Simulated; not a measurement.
CH₆ClNSi₂ (`C=N[SiH]([SiH3])Cl`). The species carries charge 0 and has multiplicity 1. The structure was optimised at the PBE0-D4/def2-TZVP level. It is one conformer, not always the lowest.

```xyz
11

C    -2.335   -0.010    0.008
N    -1.276    0.637   -0.193
Si    0.218    0.529    0.662
Si    1.847   -0.283   -0.805
Cl    0.118   -0.760    2.288
H    -3.206    0.148   -0.637
H    -2.457   -0.747    0.815
H     0.512    1.878    1.201
H     3.143   -0.400   -0.087
H     1.428   -1.625   -1.288
H     2.007    0.634   -1.963
```

(1) What is the dipole moment at B3LYP/def2-TZVPP? (Best estimate.)

(2) And with PBE, r2SCAN, ωB97M-V? (Best estimate.)

(3) Give the Mulliken charges with B3LYP, ωB97M-V, PBE in def2-TZVPP. (Best estimate.)

## Answers

(1) Computed: 1.08 D, with components (-0.87, -0.21, -0.59) D in this frame, pointing from negative to positive charge.

(2) The program gave: PBE 1.02 D, r2SCAN 1.08 D, ωB97M-V 1.13 D.

(3) Computed: 
| atom | B3LYP | ωB97M-V | PBE |
| --- | --- | --- | --- |
| C1 | -0.07 | -0.05 | -0.06 |
| N2 | -0.28 | -0.30 | -0.22 |
| Si3 | 0.49 | 0.40 | 0.41 |
| Si4 | 0.15 | 0.05 | 0.10 |
| Cl5 | -0.27 | -0.24 | -0.24 |
| H6 | 0.11 | 0.11 | 0.10 |
| H7 | 0.09 | 0.10 | 0.08 |
| H8 | -0.07 | -0.02 | -0.06 |
| H9 | -0.05 | -0.01 | -0.03 |
| H10 | -0.05 | -0.01 | -0.04 |
| H11 | -0.05 | -0.01 | -0.04 |

B3LYP here is the variant with VWN-RPA as its local correlation; programs differ in this.

Wall-clock times of runs on this molecule (11 atoms): PBE0-D4/def2-TZVPP single point, 3.9 s; wB97M-V/def2-TZVPP single point, 14 s; PBE0-D4/def2-TZVP relaxation, 38 s. They ran on 4 threads of Arm Neoverse V1. The hosts were shared with other jobs. The program was a development build.
